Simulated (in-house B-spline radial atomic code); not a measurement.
Ionisation energies with and without relativity, with size and susceptibility from the Dirac run. Dirac energy differences include first-order Breit, QED and recoil terms. NIST's values go from ground level to ground level; the uncertainty of those that are theory runs from under 0.1 % in few-electron ions to several per cent in heavy many-electron ones. Computed with a B-spline radial code for spherical atoms: non-relativistic Hartree-Fock and Dirac-Hartree-Fock, averages of the configuration (point nuclei without relativity, finite nuclei with it).

For ions that NIST doesn't list, the configuration is carried over from the isoelectronic series.

```json
{"ion": "C+", "configuration": "[He] 2s2 2p1", "configuration after": "[He] 2s2", "ionisation non-relativistic (eV)": "24.047", "ionisation Dirac Breit and QED (eV)": "24.042", "tabulated value (eV)": "24.38314", "radius at density 0.001 (bohr)": "3.163", "diamagnetic susceptibility (10⁻⁶ cm³/mol)": "-6.3784"}
{"ion": "N+", "configuration": "[He] 2s2 2p2", "configuration after": "[He] 2s2 2p1", "ionisation non-relativistic (eV)": "28.073", "ionisation Dirac Breit and QED (eV)": "28.065", "tabulated value (eV)": "29.60125", "radius at density 0.001 (bohr)": "2.988", "diamagnetic susceptibility (10⁻⁶ cm³/mol)": "-6.1989"}
{"ion": "Zn+", "configuration": "[Ar] 3d10 4s1", "configuration after": "[Ar] 3d10", "ionisation non-relativistic (eV)": "?", "ionisation Dirac Breit and QED (eV)": "?", "tabulated value (eV)": "?", "radius at density 0.001 (bohr)": "?", "diamagnetic susceptibility (10⁻⁶ cm³/mol)": "?"}
{"ion": "Nb+", "configuration": "[Kr] 4d4", "configuration after": "[Kr] 4d3", "ionisation non-relativistic (eV)": "12.693", "ionisation Dirac Breit and QED (eV)": "12.461", "tabulated value (eV)": "14.32", "radius at density 0.001 (bohr)": "4.041", "diamagnetic susceptibility (10⁻⁶ cm³/mol)": "-31.154"}
{"ion": "Xe+", "configuration": "[Kr] 4d10 5s2 5p5", "configuration after": "[Kr] 4d10 5s2 5p4", "ionisation non-relativistic (eV)": "?", "ionisation Dirac Breit and QED (eV)": "?", "tabulated value (eV)": "?", "radius at density 0.001 (bohr)": "?", "diamagnetic susceptibility (10⁻⁶ cm³/mol)": "?"}
{"ion": "Lu+", "configuration": "[Xe] 4f14 6s2", "configuration after": "[Xe] 4f14 6s1", "ionisation non-relativistic (eV)": "11.798", "ionisation Dirac Breit and QED (eV)": "12.597", "tabulated value (eV)": "14.13", "radius at density 0.001 (bohr)": "4.743", "diamagnetic susceptibility (10⁻⁶ cm³/mol)": "-46.193"}
{"ion": "W+", "configuration": "[Xe] 4f14 5d4 6s1", "configuration after": "[Xe] 4f14 5d4", "ionisation non-relativistic (eV)": "12.567", "ionisation Dirac Breit and QED (eV)": "14.080", "tabulated value (eV)": "16.37", "radius at density 0.001 (bohr)": "4.339", "diamagnetic susceptibility (10⁻⁶ cm³/mol)": "-42.854"}
{"ion": "Pb+", "configuration": "[Xe] 4f14 5d10 6s2 6p1", "configuration after": "[Xe] 4f14 5d10 6s2", "ionisation non-relativistic (eV)": "13.036", "ionisation Dirac Breit and QED (eV)": "13.217", "tabulated value (eV)": "15.0325", "radius at density 0.001 (bohr)": "4.278", "diamagnetic susceptibility (10⁻⁶ cm³/mol)": "-45.686"}
{"ion": "Rn+", "configuration": "[Xe] 4f14 5d10 6s2 6p5", "configuration after": "[Xe] 4f14 5d10 6s2 6p4", "ionisation non-relativistic (eV)": "19.381", "ionisation Dirac Breit and QED (eV)": "19.780", "tabulated value (eV)": "18.99", "radius at density 0.001 (bohr)": "4.285", "diamagnetic susceptibility (10⁻⁶ cm³/mol)": "-51.631"}
{"ion": "Cf+", "configuration": "[Rn] 5f10 7s1", "configuration after": "[Rn] 5f10", "ionisation non-relativistic (eV)": "9.535", "ionisation Dirac Breit and QED (eV)": "11.237", "tabulated value (eV)": "12", "radius at density 0.001 (bohr)": "4.481", "diamagnetic susceptibility (10⁻⁶ cm³/mol)": "-55.64"}
{"ion": "Fm+", "configuration": "[Rn] 5f12 7s1", "configuration after": "[Rn] 5f12", "ionisation non-relativistic (eV)": "9.681", "ionisation Dirac Breit and QED (eV)": "11.531", "tabulated value (eV)": "12.4", "radius at density 0.001 (bohr)": "4.42", "diamagnetic susceptibility (10⁻⁶ cm³/mol)": "-53.799"}
{"ion": "Bh+", "configuration": "[Rn] 5f14 6d4 7s2", "configuration after": "[Rn] 5f14 6d4 7s1", "ionisation non-relativistic (eV)": "12.592", "ionisation Dirac Breit and QED (eV)": "16.694", "tabulated value (eV)": "17.5", "radius at density 0.001 (bohr)": "4.424", "diamagnetic susceptibility (10⁻⁶ cm³/mol)": "-57.591"}
{"ion": "Fl+", "configuration": "[Rn] 5f14 6d10 7s2 7p1", "configuration after": "[Rn] 5f14 6d10 7s2", "ionisation non-relativistic (eV)": "?", "ionisation Dirac Breit and QED (eV)": "?", "tabulated value (eV)": "-", "radius at density 0.001 (bohr)": "?", "diamagnetic susceptibility (10⁻⁶ cm³/mol)": "?"}
{"ion": "Ts+", "configuration": "[Rn] 5f14 6d10 7s2 7p4", "configuration after": "[Rn] 5f14 6d10 7s2 7p3", "ionisation non-relativistic (eV)": "16.337", "ionisation Dirac Breit and QED (eV)": "17.766", "tabulated value (eV)": "-", "radius at density 0.001 (bohr)": "4.545", "diamagnetic susceptibility (10⁻⁶ cm³/mol)": "-66.042"}
```

**Question.** Fill in the row of Zn+.

**Answer.** ionisation non-relativistic (eV): 16.556; ionisation Dirac Breit and QED (eV): 16.835; tabulated value (eV): 17.96439; radius at density 0.001 (bohr): 3.671; diamagnetic susceptibility (10⁻⁶ cm³/mol): -17.718.

**Question.** Fill in the row of Xe+.

**Answer.** ionisation non-relativistic (eV): 20.805; ionisation Dirac Breit and QED (eV): 20.874; tabulated value (eV): 20.975; radius at density 0.001 (bohr): 4.13; diamagnetic susceptibility (10⁻⁶ cm³/mol): -40.546.

**Question.** Fill in the row of Fl+.

**Answer.** ionisation non-relativistic (eV): 12.159; ionisation Dirac Breit and QED (eV): 12.978; radius at density 0.001 (bohr): 4.28; diamagnetic susceptibility (10⁻⁶ cm³/mol): -59.21.

Cost: 56 timed runs behind this took 0.02 to 3.3 s of wall time each (median 0.3 s), on one thread (processor not recorded).
